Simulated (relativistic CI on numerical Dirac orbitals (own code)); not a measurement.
**Line list: Electric-dipole lines, No30+**

Computed by Dirac-Coulomb-Breit CI, orbitals from a KLI potential per configuration, model QED, unscaled Slater integrals (own radial code, finite nucleus).

Configurations in the expansion (outside the closed core [Kr] 4d10 4f14): 5s2.5p6.5d4, 5s2.5p6.5d3.5f, 5s2.5p5.5d5, 5s2.5p6.5d3.6s, 5s2.5p6.5d3.5g, 5s.5p6.5d5, 5s2.5p6.5d3.6p, 5s2.5p6.5d2.5f.6s, 5s.5p6.5d4.5f, 5s2.5p6.5d2.6s.6p, 5s2.5p6.5d3.6d, 5s2.5p6.5d2.6s2, 5s2.5p6.5d.5f.6s2, 5s2.5p6.5d.5g.6s2, 5s2.5p6.5d.6s2.6p, 5p6.5d6, 5p5.5d7. Double excitations out of closed p, d and f shells are left out; levels of such configurations are missing from the list, as are those of other unlisted configurations, and high levels can miss mixing partners.

```
λ vac (Å)                  Lower                       Upper   A (s⁻¹)        gf  Branching (%)
   59.414   5s2.5p6.5d4 3P_0 [1]     5s2.5p5.5d5 3D°_1 [143]  3.06e+12  4.85e+00           97.6
   59.554   5s2.5p6.5d4 3P_0 [1]  5s2.5p6.5d3.5f 3D°_1 [141]  1.96e+12  3.12e+00           95.8
   64.921   5s2.5p6.5d4 5D_1 [2]  5s2.5p6.5d3.5f 1D°_2 [147]  3.09e+11  9.75e-01           40.9
   65.538   5s2.5p6.5d4 3F_4 [3]  5s2.5p6.5d3.5f 3F°_3 [156]  2.22e+11  1.00e+00           53.0
   66.076   5s2.5p6.5d4 3F_4 [3]     5s2.5p5.5d5 3D°_3 [149]  2.84e+11  1.30e+00           62.5
   66.450   5s2.5p6.5d4 5D_2 [4]  5s2.5p6.5d3.5f 1D°_2 [147]  1.86e+11  6.16e-01           24.7
   67.137   5s2.5p6.5d4 3F_4 [3]  5s2.5p6.5d3.5f 5G°_3 [137]  1.06e+11  5.02e-01           34.4
   69.280   5s2.5p6.5d4 3H_4 [8]     5s2.5p5.5d5 3G°_5 [195]  1.94e+11  1.53e+00           19.2
   69.967  5s2.5p6.5d4 3H_5 [10]     5s2.5p5.5d5 3G°_5 [195]  3.48e+11  2.81e+00           34.5
   70.408  5s2.5p6.5d4 1I_6 [12]     5s2.5p5.5d5 3G°_5 [195]  4.02e+11  3.28e+00           39.8
   70.824  5s2.5p6.5d4 3H_5 [10]  5s2.5p6.5d3.5f 3K°_6 [185]  1.60e+11  1.56e+00           54.9
   71.097   5s2.5p6.5d4 5D_1 [2]   5s2.5p6.5d3.5f 3P°_2 [83]  2.23e+11  8.44e-01           56.5
   71.277  5s2.5p6.5d4 1I_6 [12]  5s2.5p6.5d3.5f 3K°_6 [185]  1.31e+11  1.30e+00           45.1
   71.411  5s2.5p6.5d4 1I_6 [12]  5s2.5p6.5d3.5f 3H°_5 [184]  2.02e+11  1.70e+00           65.8
   71.775  5s2.5p6.5d4 1I_6 [12]  5s2.5p6.5d3.5f 3K°_7 [178]  2.12e+11  2.46e+00          100.0
   72.087  5s2.5p6.5d4 3H_5 [10]  5s2.5p6.5d3.5f 5G°_4 [170]  1.78e+11  1.25e+00           47.9
   72.147   5s2.5p6.5d4 5D_2 [4]   5s2.5p6.5d3.5f 3F°_3 [89]  1.19e+11  6.48e-01           59.1
   72.436   5s2.5p6.5d4 3F_3 [5]   5s2.5p6.5d3.5f 3G°_4 [91]  1.24e+11  8.80e-01           70.2
   73.083  5s2.5p6.5d4 1I_6 [12]  5s2.5p6.5d3.5f 3I°_6 [166]  1.35e+11  1.41e+00           72.1
   73.118   5s2.5p6.5d4 3F_4 [3]   5s2.5p6.5d3.5f 3H°_5 [81]  1.42e+11  1.26e+00           99.5
   73.297  5s2.5p6.5d4 1I_6 [12]  5s2.5p6.5d3.5f 5G°_5 [164]  1.75e+11  1.55e+00           64.6
   74.401   5s2.5p6.5d4 3F_4 [3]   5s2.5p6.5d3.5f 3G°_3 [75]  1.32e+11  7.64e-01           57.2
   74.417  5s2.5p6.5d4 1I_6 [12]  5s2.5p6.5d3.5f 3I°_5 [150]  1.36e+11  1.24e+00           54.9
   74.966   5s2.5p6.5d4 5D_2 [7]     5s2.5p5.5d5 5P°_1 [132]  2.69e+11  6.81e-01           69.3
   75.068   5s2.5p6.5d4 3F_3 [5]      5s2.5p5.5d5 3D°_2 [76]  3.05e+11  1.29e+00           87.6
   75.089   5s2.5p6.5d4 5D_2 [4]      5s2.5p5.5d5 3D°_1 [73]  2.92e+11  7.41e-01           74.7
   75.522   5s2.5p6.5d4 3F_4 [3]      5s2.5p5.5d5 3F°_3 [71]  1.63e+11  9.76e-01           83.0
   75.612   5s2.5p6.5d4 3F_4 [3]   5s2.5p6.5d3.5f 5I°_4 [70]  1.97e+11  1.52e+00           88.1
   76.135   5s2.5p6.5d4 5D_1 [2]      5s2.5p5.5d5 5F°_1 [62]  1.93e+11  5.04e-01           82.3
   77.038   5s2.5p6.5d4 3P_0 [1]      5s2.5p5.5d5 3D°_1 [38]  2.13e+11  5.69e-01           96.7
```

Terms are leading LS components. Brackets give the number of a level in order of energy, since labels repeat. The list gives strong lines, with weight on those to low levels, without lines whose two gauges differ by over a factor of 2.5, among the lowest 200 of 2221 levels, so that lines to higher ones, which can be the strongest, are missing. Levels whose partners in the same complex of configurations lie outside the list can be far off, and so can their lines. Rates are taken at the computed energies, electric ones in the length gauge.

At this charge energies of transitions that change n are usually good to better than 1 %, and those within a shell (Δn = 0) to a few per cent. Terms inside the open d or f shell come out 10 to 20 % too wide with unscaled integrals.

LS names give the leading component of a level, which can be under half, so a name can repeat, a term be missing and a line seem to break the LS rules.

Timing: the run behind this took 3.7 s (wall time) on one thread of Arm Neoverse N1. The host was shared with other jobs, which can slow a run.
